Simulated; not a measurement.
Reactions of `C#CCCCC`.

Calculated with an electronic-structure code (gas phase, PBE0-D4/def2-TZVP geometries, no zero-point term in ΔE). CCSD(T)/CBS adds triple-zeta CCSD(T) − MP2 to the extrapolated MP2 energy (def2 sets, frozen cores). This one scheme is used for every species. Functionals use def2-TZVPP. B3LYP here is the variant with VWN-RPA as its local correlation; programs differ in this. For Ge, Se outer-core shells are correlated without core-valence functions, which leaves a few kJ/mol of doubt a bond. Scalar relativity is left out up to krypton. One conformer a species, not always the lowest.

| reaction | B3LYP-D4 (kJ/mol) | ωB97M-V (kJ/mol) | CCSD/CBS(def2) (kJ/mol) |
| --- | --- | --- | --- |
| `C#CCCCC` + `OCF` → `CCCOCF` + `C#CC` | 26 | 29 | 34 |
| `C#CCCCC` + CH₃SH → `CCCSC` + `C#CC` | -4 | -1 | 2 |
| `C#CCCCC` + `C#CCCC` → `C#CCCCCCCC` + `C#C` | 32 | 27 | 25 |
| `C#CCCCC` + `CC` → `C#CCCCCC` + CH₄ | -7 | -8 | -7 |
| `C#CCCCC` + `C[SiH](O)F` → `CCO[SiH](C)F` + `C#CCC` | 34 | 41 | 44 |
| `C#CCCCC` + `C=CC(=O)O` → `C#CCOC(=O)C=C` + `CCC` | 45 | 51 | 55 |
| `C#CCCCC` + `CNCS` → `CNCSC` + `C#CCCC` | -6 | -2 | 0 |
| `C#CCCCC` + `C[Se][SiH](O)F` → `CO[SiH](F)[Se]C` + `C#CCCC` | 52 | 59 | 60 |
| `C#CCCCC` + `OCF` → `C#CCOCF` + `CCC` | 41 | 45 | 49 |
| `C#CCCCC` + `O[CH2][GeH3]` → `C#C[CH](O)[GeH3]` + `CCCC` | -5 | -2 | 0 |

Give the CCSD(T)/CBS values in the same order. (Estimate.)

The program gave: 34, 0, 24, -8, 45, 53, -2, 61, 49, -2 kJ/mol.

Largest T1 diagnostic: 0.015, for `C=CC(=O)O`.

Wall-clock times of runs on species here (4 to 25 atoms): PBE0-D4/def2-TZVPP single point (26 runs), 0.25 to 11 s each on 2 to 4 threads, plus one NVIDIA H100 GPU for 7 of the runs; PBE0-D4/def2-TZVP vibrational analysis (16 runs), 1.7 s to 4.7 min each on 2 to 4 threads, plus one NVIDIA H100 GPU for one of the runs. They ran on various AMD EPYC, Arm Neoverse and Intel Xeon processors (where recorded). Some hosts and some GPUs were shared, and the program was a development build.
